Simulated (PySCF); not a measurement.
PySCF input file for Si(F)2(H)(NCO) (CHF₂NOSi), SMILES [SiH](N=C=O)(F)F, r2SCAN/def2-TZVP. The structure is a stationary point at B3LYP-D3(BJ)/def2-SVP. This is a generated structure with no PubChem entry under its InChIKey; it may be hypothetical. One conformer was computed; it need not be the lowest.

```python
import numpy as np
from pyscf import gto, scf, dft, lo
from pyscf.data import radii
from pyscf.prop.polarizability import rks as pol

mol = gto.M(
    atom='''
    Si   -0.92512266   -0.36351271    0.00000000
    F    -1.53119698    0.37369403    1.29465980
    F    -1.53119698    0.37369403   -1.29465980
    N     0.75934313   -0.17346635   -0.00000000
    C     1.94838084    0.00410906   -0.00000000
    O     3.10352209    0.16597187    0.00000000
    H    -1.32060075   -1.77547946    0.00000001
    ''',
    basis='def2-TZVP',
    charge=0,
    spin=0,
    symmetry=True,
    max_memory=1600,
    verbose=4,
)
mf = dft.RKS(mol, xc='r2scan').density_fit(auxbasis='def2-universal-jkfit')
mf.grids.level = 4
mf.conv_tol = 1e-10
mf.max_cycle = 100
mf.kernel()
mf.analyze()

# [left out here: the lines that compute and print the populations, bond orders and multipoles]
```

It prints:

```
[...]
MO #126 (A' #82), energy= 3.22117570411457 occ= 0
MO #127 (A" #45), energy= 3.22383645495067 occ= 0
MO #128 (A" #46), energy= 3.28125862618288 occ= 0
MO #129 (A' #83), energy= 3.29592487066865 occ= 0
MO #130 (A" #47), energy= 3.32020453903468 occ= 0
MO #131 (A' #84), energy= 3.36892154997274 occ= 0
MO #132 (A' #85), energy= 3.4468334625894 occ= 0
MO #133 (A' #86), energy= 3.65004112079878 occ= 0
MO #134 (A' #87), energy= 3.6716269887033 occ= 0
MO #135 (A" #48), energy= 3.72656561311035 occ= 0
MO #136 (A' #88), energy= 3.78462923288838 occ= 0
MO #137 (A" #49), energy= 3.7861748923308 occ= 0
MO #138 (A' #89), energy= 3.93776489039978 occ= 0
MO #139 (A" #50), energy= 3.98415564915751 occ= 0
MO #140 (A" #51), energy= 4.06216364079565 occ= 0
MO #141 (A' #90), energy= 4.07022906608603 occ= 0
MO #142 (A' #91), energy= 4.47558088632221 occ= 0
MO #143 (A' #92), energy= 4.48385392362547 occ= 0
MO #144 (A" #52), energy= 4.49083935540752 occ= 0
MO #145 (A' #93), energy= 4.62648783460935 occ= 0
MO #146 (A" #53), energy= 4.63622691154891 occ= 0
MO #147 (A' #94), energy= 4.86688475716215 occ= 0
MO #148 (A' #95), energy= 5.08869498885869 occ= 0
MO #149 (A" #54), energy= 5.09169294518146 occ= 0
MO #150 (A" #55), energy= 5.19726989980877 occ= 0
MO #151 (A' #96), energy= 5.19728367738092 occ= 0
MO #152 (A' #97), energy= 5.51615650669682 occ= 0
MO #153 (A" #56), energy= 5.52181592431461 occ= 0
MO #154 (A' #98), energy= 5.61007793372545 occ= 0
MO #155 (A' #99), energy= 5.72272496823609 occ= 0
MO #156 (A" #57), energy= 5.72286979050034 occ= 0
MO #157 (A' #100), energy= 5.97861966602714 occ= 0
MO #158 (A' #101), energy= 6.1788191115835 occ= 0
MO #159 (A" #58), energy= 6.2684297799452 occ= 0
MO #160 (A' #102), energy= 6.34430382374236 occ= 0
MO #161 (A" #59), energy= 6.34441547985603 occ= 0
MO #162 (A' #103), energy= 6.54234160803085 occ= 0
MO #163 (A" #60), energy= 6.67572810651236 occ= 0
MO #164 (A' #104), energy= 6.67658254115798 occ= 0
MO #165 (A" #61), energy= 6.92430067521763 occ= 0
MO #166 (A" #62), energy= 6.9310309416416 occ= 0
MO #167 (A' #105), energy= 6.93499596276136 occ= 0
MO #168 (A" #63), energy= 6.93852276410041 occ= 0
MO #169 (A' #106), energy= 6.94551861482501 occ= 0
MO #170 (A" #64), energy= 6.94574227782691 occ= 0
MO #171 (A' #107), energy= 6.95011999880659 occ= 0
MO #172 (A' #108), energy= 6.96051690722473 occ= 0
MO #173 (A" #65), energy= 6.96181819618551 occ= 0
MO #174 (A" #66), energy= 6.9849432321841 occ= 0
MO #175 (A" #67), energy= 7.00453912193705 occ= 0
MO #176 (A' #109), energy= 7.00986711096131 occ= 0
MO #177 (A' #110), energy= 7.01802397929635 occ= 0
MO #178 (A' #111), energy= 7.03526212032306 occ= 0
MO #179 (A' #112), energy= 7.18564350568796 occ= 0
MO #180 (A' #113), energy= 7.28244960303885 occ= 0
MO #181 (A" #68), energy= 7.32395494400955 occ= 0
MO #182 (A' #114), energy= 7.42173241746543 occ= 0
MO #183 (A" #69), energy= 8.33287852111212 occ= 0
MO #184 (A" #70), energy= 8.36150944132152 occ= 0
MO #185 (A' #115), energy= 8.37138960885972 occ= 0
MO #186 (A' #116), energy= 8.42355410864612 occ= 0
MO #187 (A' #117), energy= 8.6377791838242 occ= 0
MO #188 (A" #71), energy= 8.64019445373071 occ= 0
MO #189 (A" #72), energy= 8.67054337647139 occ= 0
MO #190 (A' #118), energy= 8.69784763720054 occ= 0
MO #191 (A' #119), energy= 8.76014488170108 occ= 0
MO #192 (A" #73), energy= 8.92721728022737 occ= 0
MO #193 (A' #120), energy= 11.6863723194468 occ= 0
MO #194 (A' #121), energy= 23.9774514933543 occ= 0
MO #195 (A' #122), energy= 32.7642686131498 occ= 0
MO #196 (A' #123), energy= 44.1858988491332 occ= 0
MO #197 (A' #124), energy= 56.9182018627251 occ= 0
MO #198 (A" #74), energy= 56.9540194827194 occ= 0
 ** Mulliken pop on meta-lowdin orthogonal AOs  **
 ** Mulliken pop  **
pop of  0 Si 1s           1.99998
pop of  0 Si 2s           1.99974
pop of  0 Si 3s           0.82367
pop of  0 Si 4s           0.00997
pop of  0 Si 5s           0.00048
pop of  0 Si 2px          1.99991
pop of  0 Si 2py          1.99991
pop of  0 Si 2pz          1.99991
pop of  0 Si 3px          0.51328
pop of  0 Si 3py          0.67129
pop of  0 Si 3pz          0.40384
pop of  0 Si 4px          0.01030
pop of  0 Si 4py          0.01748
pop of  0 Si 4pz          0.01355
pop of  0 Si 5px          0.00233
pop of  0 Si 5py          0.00096
pop of  0 Si 5pz          0.00256
pop of  0 Si 6px          0.00021
pop of  0 Si 6py          0.00009
pop of  0 Si 6pz          0.00017
pop of  0 Si 3dxy         0.01347
pop of  0 Si 3dyz         0.01029
pop of  0 Si 3dz^2        0.01560
pop of  0 Si 3dxz         0.01498
pop of  0 Si 3dx2-y2      0.01452
pop of  0 Si 4dxy         0.00225
pop of  0 Si 4dyz         0.00312
pop of  0 Si 4dz^2        0.00467
pop of  0 Si 4dxz         0.00392
pop of  0 Si 4dx2-y2      0.00382
pop of  0 Si 4f-3         0.00052
pop of  0 Si 4f-2         0.00031
pop of  0 Si 4f-1         0.00072
pop of  0 Si 4f+0         0.00180
pop of  0 Si 4f+1         0.00057
pop of  0 Si 4f+2         0.00119
pop of  0 Si 4f+3         0.00074
pop of  1 F 1s            1.99996
pop of  1 F 2s            1.84736
pop of  1 F 3s            0.00213
pop of  1 F 4s            0.00046
pop of  1 F 5s            0.00006
pop of  1 F 2px           1.89930
pop of  1 F 2py           1.89176
pop of  1 F 2pz           1.83060
pop of  1 F 3px           0.00126
pop of  1 F 3py           0.00168
pop of  1 F 3pz           0.00058
pop of  1 F 4px           0.00055
pop of  1 F 4py           0.00058
pop of  1 F 4pz           0.00125
pop of  1 F 3dxy          0.00099
pop of  1 F 3dyz          0.00270
pop of  1 F 3dz^2         0.00260
pop of  1 F 3dxz          0.00229
pop of  1 F 3dx2-y2       0.00078
pop of  1 F 4dxy          0.00018
pop of  1 F 4dyz          0.00050
pop of  1 F 4dz^2         0.00046
pop of  1 F 4dxz          0.00041
pop of  1 F 4dx2-y2       0.00014
pop of  1 F 4f-3          0.00001
pop of  1 F 4f-2          0.00007
pop of  1 F 4f-1          0.00008
pop of  1 F 4f+0          0.00005
pop of  1 F 4f+1          0.00007
pop of  1 F 4f+2          0.00004
pop of  1 F 4f+3          0.00001
pop of  2 F 1s            1.99996
pop of  2 F 2s            1.84736
pop of  2 F 3s            0.00213
pop of  2 F 4s            0.00046
pop of  2 F 5s            0.00006
pop of  2 F 2px           1.89930
pop of  2 F 2py           1.89176
pop of  2 F 2pz           1.83060
pop of  2 F 3px           0.00126
pop of  2 F 3py           0.00168
pop of  2 F 3pz           0.00058
pop of  2 F 4px           0.00055
pop of  2 F 4py           0.00058
pop of  2 F 4pz           0.00125
pop of  2 F 3dxy          0.00099
pop of  2 F 3dyz          0.00270
pop of  2 F 3dz^2         0.00260
pop of  2 F 3dxz          0.00229
pop of  2 F 3dx2-y2       0.00078
pop of  2 F 4dxy          0.00018
pop of  2 F 4dyz          0.00050
pop of  2 F 4dz^2         0.00046
pop of  2 F 4dxz          0.00041
pop of  2 F 4dx2-y2       0.00014
pop of  2 F 4f-3          0.00001
pop of  2 F 4f-2          0.00007
pop of  2 F 4f-1          0.00008
pop of  2 F 4f+0          0.00005
pop of  2 F 4f+1          0.00007
pop of  2 F 4f+2          0.00004
pop of  2 F 4f+3          0.00001
pop of  3 N 1s            1.99992
pop of  3 N 2s            1.27172
pop of  3 N 3s            0.00563
pop of  3 N 4s            0.00191
pop of  3 N 5s            0.00023
pop of  3 N 2px           1.28192
pop of  3 N 2py           1.46872
pop of  3 N 2pz           1.46932
pop of  3 N 3px           0.00278
pop of  3 N 3py           0.00627
pop of  3 N 3pz           0.00558
pop of  3 N 4px           0.00289
pop of  3 N 4py           0.00053
pop of  3 N 4pz           0.00053
pop of  3 N 3dxy          0.00051
pop of  3 N 3dyz          0.00005
pop of  3 N 3dz^2         0.00169
pop of  3 N 3dxz          0.00052
pop of  3 N 3dx2-y2       0.00444
pop of  3 N 4dxy          0.00039
pop of  3 N 4dyz          0.00004
pop of  3 N 4dz^2         0.00020
pop of  3 N 4dxz          0.00042
pop of  3 N 4dx2-y2       0.00046
pop of  3 N 4f-3          0.00108
pop of  3 N 4f-2          0.00006
pop of  3 N 4f-1          0.00008
pop of  3 N 4f+0          0.00042
pop of  3 N 4f+1          0.00088
pop of  3 N 4f+2          0.00064
pop of  3 N 4f+3          0.00141
pop of  4 C 1s            1.99991
pop of  4 C 2s            0.79703
pop of  4 C 3s            0.01420
pop of  4 C 4s            0.00121
pop of  4 C 5s            0.00038
pop of  4 C 2px           0.91723
pop of  4 C 2py           0.85204
pop of  4 C 2pz           0.84882
pop of  4 C 3px           0.01889
pop of  4 C 3py           0.00570
pop of  4 C 3pz           0.00534
pop of  4 C 4px           0.00137
pop of  4 C 4py           0.00031
pop of  4 C 4pz           0.00023
pop of  4 C 3dxy          0.00579
pop of  4 C 3dyz          0.00014
pop of  4 C 3dz^2         0.00057
pop of  4 C 3dxz          0.00598
pop of  4 C 3dx2-y2       0.00203
pop of  4 C 4dxy          0.00032
pop of  4 C 4dyz          0.00001
pop of  4 C 4dz^2         0.00007
pop of  4 C 4dxz          0.00033
pop of  4 C 4dx2-y2       0.00023
pop of  4 C 4f-3          0.00179
pop of  4 C 4f-2          0.00008
pop of  4 C 4f-1          0.00014
pop of  4 C 4f+0          0.00060
pop of  4 C 4f+1          0.00191
pop of  4 C 4f+2          0.00091
pop of  4 C 4f+3          0.00293
pop of  5 O 1s            1.99995
pop of  5 O 2s            1.66463
pop of  5 O 3s            0.00997
pop of  5 O 4s            0.00051
pop of  5 O 5s            0.00008
pop of  5 O 2px           1.47829
pop of  5 O 2py           1.56662
pop of  5 O 2pz           1.56681
pop of  5 O 3px           0.00310
pop of  5 O 3py           0.00394
pop of  5 O 3pz           0.00392
pop of  5 O 4px           0.00043
pop of  5 O 4py           0.00030
pop of  5 O 4pz           0.00030
pop of  5 O 3dxy          0.00410
pop of  5 O 3dyz          0.00007
pop of  5 O 3dz^2         0.00266
pop of  5 O 3dxz          0.00370
pop of  5 O 3dx2-y2       0.00766
pop of  5 O 4dxy          0.00018
pop of  5 O 4dyz          0.00000
pop of  5 O 4dz^2         0.00019
pop of  5 O 4dxz          0.00015
pop of  5 O 4dx2-y2       0.00053
pop of  5 O 4f-3          0.00030
pop of  5 O 4f-2          0.00001
pop of  5 O 4f-1          0.00002
pop of  5 O 4f+0          0.00010
pop of  5 O 4f+1          0.00035
pop of  5 O 4f+2          0.00015
pop of  5 O 4f+3          0.00053
pop of  6 H 1s            1.10893
pop of  6 H 2s            0.00577
pop of  6 H 3s            0.00120
pop of  6 H 2px           0.00077
pop of  6 H 2py           0.00577
pop of  6 H 2pz           0.00030
 [note: PySCF takes these on meta-Lowdin orbitals]
 ** Mulliken atomic charges  **
charge of    0Si =      1.43783
charge of    1F =     -0.48892
charge of    2F =     -0.48892
charge of    3N =     -0.53123
charge of    4C =      0.51352
charge of    5O =     -0.31954
charge of    6H =     -0.12273
Dipole moment(X, Y, Z, Debye): -0.32287, -1.35675, -0.00000
Mulliken charges [ 0.7871 -0.3042 -0.3042 -0.2831  0.3376 -0.2099 -0.0233] spin [0. 0. 0. 0. 0. 0. 0.]
lowdin charges [ 0.0279  0.021   0.021   0.0756 -0.3183  0.2122 -0.0395] spin [0. 0. 0. 0. 0. 0. 0.]
meta_lowdin charges [ 1.4378 -0.4889 -0.4889 -0.5312  0.5135 -0.3195 -0.1227] spin [0. 0. 0. 0. 0. 0. 0.]
IAO charges [ 1.6101 -0.5244 -0.5244 -0.6183  0.5568 -0.3348 -0.165 ] spin [0. 0. 0. 0. 0. 0. 0.]
bond order Si1-F2: Mayer 1.137, Wiberg (Lowdin) 1.728
bond order Si1-F3: Mayer 1.137, Wiberg (Lowdin) 1.728
bond order Si1-N4: Mayer 1.128, Wiberg (Lowdin) 1.337
bond order Si1-C5: Mayer 0.059, Wiberg (Lowdin) 0.293
bond order N4-C5: Mayer 1.999, Wiberg (Lowdin) 2.441
bond order N4-O6: Mayer 0.211, Wiberg (Lowdin) 0.298
bond order C5-O6: Mayer 2.107, Wiberg (Lowdin) 2.856
bond order Si1-H7: Mayer 0.949, Wiberg (Lowdin) 0.919
dipole / D [-0.3229 -1.3568 -0.    ] traceless quadrupole (Buckingham) / D A [[-6.0814  2.0241  0.    ]
 [ 2.0241  5.5175  0.    ]
 [ 0.      0.      0.5639]]
ESP charges [ 0.7966 -0.2531 -0.2531 -0.4851  0.6117 -0.3342 -0.0828]
Isotropic polarizability 41.5554484276
Polarizability anisotropy 31.0428597204
 [note: both in bohr^3; this anisotropy is taken from the diagonal elements only and leaves out the xy element, 4.54 bohr^3, so the full anisotropy is somewhat larger]
```

The run converged.

Cost: about 4 core-minutes (a rough figure).
